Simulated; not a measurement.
`N=CB[SiH3]` + `C[B](F)[GeH3]` → `CB(F)BC=N` + `[SiH3][GeH3]`  (redistribution)

Calculated with an electronic-structure code (gas phase, PBE0-D4/def2-TZVP geometries, no zero-point term in ΔE). CBS: MP2 limit from def2 TZ/QZ plus the TZ coupled-cluster correction, frozen cores. For Ge outer-core shells are correlated without core-valence functions, which leaves a few kJ/mol of doubt a bond. Scalar relativity is left out up to krypton. One conformer a species, not always the lowest.

`N=CB[SiH3]`:

Z-matrix (Å, degrees):
```
Si
B 1 2.019
H 1 1.492 2 109.3
H 1 1.489 2 114.1 3 121.4
H 1 1.490 2 108.7 3 -117.5
C 2 1.556 1 122.3 3 -127.4
H 2 1.195 1 118.8 3 55.9
N 6 1.276 2 116.1 1 -124.8
H 6 1.101 2 121.4 1 47.3
H 8 1.022 6 111.7 2 170.1
```

`C[B](F)[GeH3]`:

Cartesian coordinates in Å:
```
C -0.489 -1.145 1.035
B -0.334 -0.524 -0.382
F -0.818 -1.174 -1.435
Ge 0.604 1.302 -0.774
H -0.998 -0.440 1.701
H -1.028 -2.095 1.040
H 0.501 -1.294 1.482
H 1.799 1.115 -1.727
H 1.130 1.969 0.511
H -0.367 2.287 -1.450
```

`CB(F)BC=N`:

Z-matrix (Å, degrees):
```
C
B 1 1.562
H 1 1.091 2 114.5
H 1 1.094 2 111.1 3 -124.3
H 1 1.098 2 107.8 3 119.4
F 2 1.341 1 117.1 3 165.2
B 2 1.689 1 124.5 3 -17.4
C 7 1.556 2 121.6 1 -100.0
H 7 1.201 2 121.6 1 82.2
N 8 1.277 7 120.5 2 -61.1
H 8 1.096 7 123.0 2 126.7
H 10 1.025 8 111.4 7 8.5
```

`[SiH3][GeH3]`:

```xyz
8

Si   -0.404   -0.761    0.835
Ge    0.397    0.747   -0.820
H     0.616   -0.937    1.903
H    -0.692   -2.086    0.224
H    -1.652   -0.233    1.447
H     0.690    2.123   -0.200
H    -0.648    0.931   -1.934
H     1.693    0.216   -1.455
```

```json
{"species": "`N=CB[SiH3]`", "CCSD(T)/CBS(def2) energy (Eh)": "-410.16748"}
{"species": "`C[B](F)[GeH3]`", "CCSD(T)/CBS(def2) energy (Eh)": "-2242.41018"}
{"species": "`CB(F)BC=N`", "CCSD(T)/CBS(def2) energy (Eh)": "-283.80636"}
{"species": "`[SiH3][GeH3]`", "CCSD(T)/CBS(def2) energy (Eh)": "-2368.78170"}
```

(1) Work out ΔE.

Largest T1 diagnostic among the species: 0.015.

Answers

(1) ΔE = (-283.80636) + (-2368.78170) − (-410.16748) − (-2242.41018) = -0.01040 Eh = -27.3 kJ/mol.

Wall times of runs on species here (8 to 12 atoms): PBE0-D4/def2-TZVP relaxation (4 runs), 3.3 s to 2.4 min each; PBE0-D4/def2-TZVP vibrational analysis (3 runs), 26 s to 4 min each. They ran on 2 to 4 threads of various AMD EPYC and Arm Neoverse processors (where recorded). Some hosts were shared with other jobs. The program was a development build.
